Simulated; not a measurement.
All-electron atom: Fm I in [Rn] 5f12 7s2. Method: Dirac Kohn-Sham, BLYP, spin-unpolarised, spherical densities, point nucleus; open shells fill j = l - 1/2 first; computed with a radial shooting solver on a logarithmic mesh with Libxc functionals.

Normalised radial functions P(r) = r R(r) (large component), r in bohr:

r,6p1/2,5f7/2
0.00315,0.0500,0.0000
0.004409,0.0684,0.0000
0.006169,0.0933,0.0000
0.008564,0.1240,0.0001
0.01198,0.1593,0.0004
0.01677,0.1881,0.0013
0.02347,0.1888,0.0040
0.03284,0.1298,0.0122
0.04558,-0.0058,0.0336
0.06379,-0.1853,0.0855
0.08926,-0.2631,0.1900
0.1249,-0.0765,0.3514
0.1748,0.2742,0.5040
0.2426,0.3232,0.4881
0.3395,-0.1584,0.1516
0.4751,-0.5361,-0.4312
0.6648,-0.0869,-0.9073
0.9303,0.7272,-0.9879
1.302,0.9940,-0.7563
1.807,0.6780,-0.4629
2.529,0.2689,-0.2351
3.539,0.0605,-0.1027
4.952,0.0067,-0.0377
6.929,0.0003,-0.0107
9.619,0.0000,-0.0022
13.46,0.0000,-0.0002
18.84,0.0000,0.0000

6p1/2: eigenvalue -36.077 eV, 4 radial nodes at r = 0.0451, 0.135, 0.311, 0.689 bohr, <r> = 1.40 bohr, 90 % of the charge inside 2.03 bohr. 5f7/2: eigenvalue -3.634 eV, 1 radial node at r = 0.373 bohr, <r> = 1.16 bohr, 90 % of the charge inside 1.90 bohr.

Run time: the run behind this took 0.25 s (wall time) on one thread (processor not recorded).
